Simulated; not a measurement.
Values are calculated unless marked as measured or tabulated.
Species: Bi2+. Configuration: [Hg] 6p0.75 6d0.25 (fractional occupations, a model configuration). Code: a radial shooting solver on a logarithmic mesh with Libxc functionals. Model: Dirac Kohn-Sham, SOGGA, spin-unpolarised, spherical densities, point nucleus; open shells fill j = l - 1/2 first.

Normalised radial functions P(r) = r R(r) (large component), r in bohr:

r	5d3/2
0.00301	0.0004
0.003532	0.0006
0.004145	0.0008
0.004865	0.0012
0.005709	0.0017
0.006699	0.0026
0.007861	0.0038
0.009226	0.0056
0.01083	0.0082
0.01281	0.0123
0.01503	0.0179
0.01764	0.0259
0.0207	0.0373
0.02429	0.0529
0.0285	0.0741
0.03345	0.1019
0.03925	0.1372
0.04606	0.1800
0.05405	0.2288
0.06343	0.2797
0.07444	0.3258
0.08735	0.3564
0.1033	0.3573
0.1213	0.3139
0.1423	0.2171
0.167	0.0667
0.196	-0.1220
0.23	-0.3158
0.2699	-0.4680
0.3167	-0.5292
0.3717	-0.4646
0.4361	-0.2681
0.5118	0.0310
0.6006	0.3750
0.7048	0.6934
0.8338	0.9317
0.9785	1.0288
1.148	0.9981
1.347	0.8688
1.581	0.6852
1.856	0.4907
2.178	0.3177
2.555	0.1841
2.999	0.0940
3.519	0.0416
4.13	0.0156
4.846	0.0048
5.733	0.0011
6.728	0.0002
7.895	0.0000
9.265	0.0000
10.87	0.0000
12.76	0.0000
14.97	0.0000

5d3/2: eigenvalue -46.593 eV, 2 radial nodes at r = 0.177, 0.504 bohr, <r> = 1.20 bohr, 90 % of the charge inside 1.80 bohr.

Timing: the calculation behind this took 0.26 s of wall time on one thread (processor not recorded).
